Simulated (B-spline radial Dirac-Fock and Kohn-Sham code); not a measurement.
# Compton profile of Np¹⁵⁺

System: Np¹⁵⁺ in the configuration 1s2 2s2 2p6 3s2 3p6 3d10 4s2 4p6 4d10 4f14 5s2 5p6 5d10.

Input of the calculation (task.json; shells as n, l, electrons):

```json
{"items": [{
  "Z": 93,
  "q": 15,
  "cfg": [[1, 0, 2], [2, 0, 2], [2, 1, 6], [3, 0, 2], [3, 1, 6], [3, 2, 10], [4, 0, 2], [4, 1, 6], [4, 2, 10], [4, 3, 14], [5, 0, 2], [5, 1, 6], [5, 2, 10]],
  "A": 237,
  "rrms": 5.7436,
  "do": ["scatter"],
  "s": [0.0, 0.08, 0.1, 0.12, 0.14, 0.17, 0.2, 0.25, 0.3, 0.36, 0.43, 0.52, 0.62, 0.75, 0.91, 1.09, 1.32, 1.59, 1.91, 2.31, 2.78, 3.35, 4.04],
  "pz": [0, 0.1, 0.15, 0.21, 0.31, 0.46, 0.68, 0.99, 1.5, 2.1, 3.1, 4.6, 6.7, 9.8, 14.0, 21.0, 31.0, 45.0, 66.0, 97.0, 140.0],
  "hv_scatter": [1000, 8047.8, 10000, 17479.3, 30000, 200000, 500000, 1000000]
}]}
```

Launch: `python xray_run.py task.json out`

Calculated with a B-spline atomic structure program, using the impulse approximation on configuration-average Dirac-Fock orbitals. pz is in atomic units of momentum; subshell profiles are per electron, for a selection of subshells; open shells are spread over both j values by their weights.

| pz | J total | J 1s1/2 | J 4d5/2 | J 4f5/2 | J 5d5/2 |
| --- | --- | --- | --- | --- | --- |
| 0 | 5.380 | 0.00730 | 0.0594 | 0.0460 | 0.135 |
| 0.31 | 5.366 | 0.00730 | 0.0594 | 0.0460 | 0.135 |
| 0.46 | 5.348 | 0.00730 | 0.0594 | 0.0460 | 0.135 |
| 0.68 | 5.309 | 0.00730 | 0.0594 | 0.0460 | 0.135 |
| 0.99 | 5.224 | 0.00730 | 0.0594 | 0.0460 | 0.134 |
| 1.5 | 4.992 | 0.00730 | 0.0594 | 0.0460 | 0.131 |
| 2.1 | 4.558 | 0.00729 | 0.0593 | 0.0460 | 0.119 |
| 3.1 | 3.613 | 0.00728 | 0.0583 | 0.0459 | 0.0768 |
| 4.6 | 2.555 | 0.00726 | 0.0530 | 0.0447 | 0.0206 |
| 6.7 | 1.870 | 0.00722 | 0.0365 | 0.0387 | 0.00644 |
| 9.8 | 1.140 | 0.00712 | 0.0127 | 0.0240 | 0.00431 |
| 14 | 0.6167 | 0.00694 | 0.00286 | 0.00932 | 0.000807 |
| 21 | 0.2831 | 0.00652 | 0.00222 | 0.00155 | 0.000441 |
| 31 | 0.1172 | 0.00575 | 0.000828 | 0.000133 | 0.000184 |
| 45 | 0.04452 | 0.00454 | 0.000126 | 7.15e-06 | 2.85e-05 |
| 66 | 0.01545 | 0.00293 | 9.53e-06 | < 1e-6 | 2.15e-06 |
| 97 | 0.005235 | 0.00144 | < 1e-6 | < 1e-6 | < 1e-6 |
| 140 | 0.001723 | 0.000567 | < 1e-6 | < 1e-6 | < 1e-6 |

J(0) = 5.380. The 5d5/2 subshell gives the largest part, 15 %.

Mean momentum ⟨p⟩ by subshell (a.u.): 1s1/2 114, 2s1/2 40.4, 2p1/2 52.3, 2p3/2 41.9, 3s1/2 20.0, 3p1/2 23.8, 3p3/2 20.6, 3d3/2 24.8, 3d5/2 23.8, 4s1/2 10.7, 4p1/2 12.1, 4p3/2 10.8, 4d3/2 12.1, 4d5/2 11.7, 4f5/2 12.8, 4f7/2 12.6, 5s1/2 5.41, 5p1/2 5.86, 5p3/2 5.32, 5d3/2 5.56, 5d5/2 5.40.
